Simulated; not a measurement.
Reactions of `C1C[SiH2][SiH2]O1`.

Program: an electronic-structure code. Geometries: PBE0-D4/def2-TZVP. ΔE: electronic, gas phase. CCSD(T)/CBS is the MP2 limit (def2-TZVPP, def2-QZVPP) plus CCSD(T) − MP2 in def2-TZVPP, frozen cores. This one scheme is used for every species, atoms too. Double bonds are as drawn, so ΔE can hold a change between cis and trans. DFT in def2-TZVPP. Open shells (•) are unrestricted, without spin–orbit coupling. Spin–orbit coupling would lower the free atoms: a little for C, O, Si. One conformer a species, not always the lowest.

```tsv
reaction	B2PLYP (kJ/mol)
`C1C[SiH2][SiH2]O1` → `O[Si@H]1C[C@@H]1[SiH3]`	34
`C1C[SiH2][SiH2]O1` → `O[SiH2]/C=C/[SiH3]`	2
`C1C[SiH2][SiH2]O1` → 2 C• + 8 H• + O• + 2 Si•	4646
`C1C[SiH2][SiH2]O1` → `O/C=C/[SiH2][SiH3]`	142
`C1C[SiH2][SiH2]O1` → `C=CO[SiH2][SiH3]`	72
`C1C[SiH2][SiH2]O1` → `C=C[SiH2]O[SiH3]`	-106
`C1C[SiH2][SiH2]O1` → `C=C[SiH2][SiH2]O`	15
`C1C[SiH2][SiH2]O1` → `COC1[SiH2][SiH2]1`	280
```

Q: Give the CCSD(T)/CBS values in the same order. (Best estimate.)

A: Computed: 33, 7, 4714, 151, 84, -99, 19, 284 kJ/mol.

Largest T1 diagnostic: 0.013, for `COC1[SiH2][SiH2]1`.

Wall times of runs on species here (13 atoms): PBE0-D4/def2-TZVPP single point (8 runs), 2.2 to 4.8 s each; CCSD(T)/def2-TZVPP single point (8 runs), 65 s to 4.9 min each. They ran on 4 threads of various Arm Neoverse and Intel Xeon processors (where recorded). Some hosts were shared, so the times are rough. The program was a development build.
